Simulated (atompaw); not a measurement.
## Pm: PAW (atompaw) pseudisation with PBE, scalar-relativistic reference atom.

Input for atompaw 4.2.0.5:

```
Pm 61
GGA-PBE scalarrelativistic loggrid 2001 logderivrange -5 5 251
6 6 5 4 0 0
6 0 1
6 1 0
5 2 2
4 3 4
0 0 0
c
c
c
c
v
v
c
c
c
v
v
c
c
v
c
2
3.00 2.55 1.95 2.30
n
n
y
2.65
n
modrrkj vanderbiltortho besselshape
3 1 troulliermartins
2.20
3.00
2.55
2.50
3.00
3.00
PWSCFOUT
UPFDX 0.0125d0 UPFXMIN -7.d0 UPFZMESH 61.d0
END
```

Command:

```bash
atompaw < Pm.input > Pm.log
```

Resulting log (summary file):

```
[... start of the log left out ...]
   Valence                  :     -512.99648353571740

 PAW parameters:
       lmax =            2
         rc =    3.0147036244253580
        irc =         1515
   rc_shape =    2.5640661720203699
    rc_vloc =    1.9576532512976508
    rc_core =    2.3017175618007055
   Vloc: Norm-conserving Troullier-Martins with l= 3;e=   1.0000E+00
   Projector type: modified RKKJ projectors + Vanderbilt ortho.
   Bessel compensation charge shape zeroed at   2.5641E+00

 Number of basis functions     6
 No.   n  nodes  l      Energy         Cp coeff         Occ
  1    5    4    0   -0.3208979E+01  0.5459752E+00  0.2000000E+01
  2    6    5    0   -0.2511504E+00  0.5520815E+01  0.1000000E+01
  3    5    3    1   -0.1757040E+01 -0.4804418E+00  0.6000000E+01
  4    6    4    1   -0.7960201E-01 -0.6394776E+02  0.0000000E+00
  5    5    2    2   -0.1426682E+00  0.1209493E+02  0.2000000E+01
  6  999    3    2    0.2650000E+01  0.3958213E+01  0.0000000E+00

 Eigenvalues of overlap operator (in the basis of projectors):
    1       -1.10517463E+04
    2       -2.48656309E+00
    3        3.58622610E+00
    4        8.34595240E+00
    5        3.19643072E+01
    6        5.15958243E+02

The overlap operator has at least one negative eigenvalue!
It might be not positive definite...
Program is stopping.
This probably means that your projectors are too similar
or that your PAW basis is incomplete.
Advice: try to change your input parameters (f.i. : reference energies).
```

The run stopped because the overlap operator built from these waves and projectors is not positive definite.

The run took about 9.6 s on one core of a shared server CPU.
